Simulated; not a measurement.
input.yaml

```yaml
crystal:
  periodic: [false, false, false]
  atoms:
    - { symbol: Si, position_ang: [0.0, 0.0, 0.0] }
    - { symbol: Si, position_ang: [0.0, 0.0, 2.57] }
    - { symbol: H, position_ang: [-1.3148, -0.4067, 3.0574] }
    - { symbol: H, position_ang: [1.0096, -0.9353, 3.0574] }
    - { symbol: H, position_ang: [0.3052, 1.342, 3.0574] }
    - { symbol: F, position_ang: [1.4994, 0.0, -0.5295] }
    - { symbol: F, position_ang: [-0.7489, 1.2974, -0.5295] }
    - { symbol: H, position_ang: [-0.6877, -1.1914, -0.4862] }
    - { symbol: F, position_ang: [-1.7936, 0.0057, 0.596] }
    - { symbol: H, position_ang: [-1.3834, 0.0044, 1.7088] }
basis:
  gaussian: { orbitals: def2-SVP }
hamiltonian:
  xc: pbe0
  dispersion: d4
relax:
  f_tol: 0.15
  max_steps: 25
  restrain:
    - { distance: [0, 8], at: 2.79, k: 30.0 }
    - { distance: [9, 1], at: 2.66, k: 30.0 }
    - { distance: [0, 1], at: 2.22, k: 30.0 }
    - { distance: [9, 8], at: 0.92, k: 30.0 }
```

Command:

```bash
$ dft run input.yaml --threads 2 --pin off --max-ram 3072MiB --backend cpu --events-out ev --progress --plain --runs-dir out
```

Hardware: 2 threads of Arm Neoverse V2, with other jobs on the host.

Task: Roughly how long does this run take, and how much memory?

Result: 32 s, with a peak of 0.22 GiB, for 13 ionic steps.
